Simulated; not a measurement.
Reactions of BH₄NSe (`NB[SeH]`).

Isolated molecules relaxed with PBE0-D4/def2-TZVP; ΔE leaves out vibrations. CCSD(T)/CBS adds triple-zeta CCSD(T) − MP2 to the extrapolated MP2 energy (def2 sets, frozen cores). This one scheme is used for every species. DFT in def2-TZVPP. For Ga, Ge, Se outer-core shells are correlated without core-valence functions, which leaves a few kJ/mol of doubt a bond. Scalar relativity is left out up to krypton. Each species was taken in one conformer, which may not be the lowest.

```tsv
reaction	MP2/CBS(def2) (eV)	PBE-D4 (eV)	CCSD(T)/CBS(def2) (eV)
`NB[SeH]` + `[F][Ga]([F])[SH]` → `[F][Ga]([F])[SeH]` + `NBS`	-0.19	-0.23	-0.19
`NB[SeH]` + `[CH2]1[CH2][GeH2]1` → `[SeH][CH]1[CH2][GeH2]1` + `BN`	1.03	1.07	1.05
`NB[SeH]` + `[SiH3][CH2][GaH][SH]` → `NB[Se][SiH3]` + `[CH3][GaH][SH]`	-0.55	-0.55	-0.52
`NB[SeH]` + `FC(F)=C(F)C(F)(F)F` → `NB(F)[SeH]` + `F/C=C(\F)C(F)(F)F`	-2.25	-1.99	-2.19
`NB[SeH]` + PH₃ → `P[SeH]` + `BN`	0.48	0.44	0.47
`NB[SeH]` + `[NH2][Al]([OH])[OH]` → `[OH][Al]([OH])[SeH]` + `NBN`	-0.57	-0.63	-0.58
`NB[SeH]` + `O[CH2][GeH2][SiH3]` → `NB([SeH])CO` + `[SiH3][GeH3]`	-0.25	-0.30	-0.27
`NB[SeH]` + `O[SiH2]F` → `NBO[SiH2]F` + H₂Se	-0.51	-0.51	-0.57
`NB[SeH]` + `CC(O)F` → `CC(O)(F)[SeH]` + `BN`	1.11	1.04	1.09
```

Largest T1 diagnostic: 0.014, for `[F][Ga]([F])[SH]`.

Wall times of runs on species here: PBE0-D4/def2-TZVP vibrational analysis (19 runs), 4.5 s to 3.9 min each. They ran on 2 to 8 threads of various AMD EPYC, Arm Neoverse and Intel Xeon processors (where recorded), plus one NVIDIA H100 GPU for one of the runs. Some shared hosts and GPUs; development build.
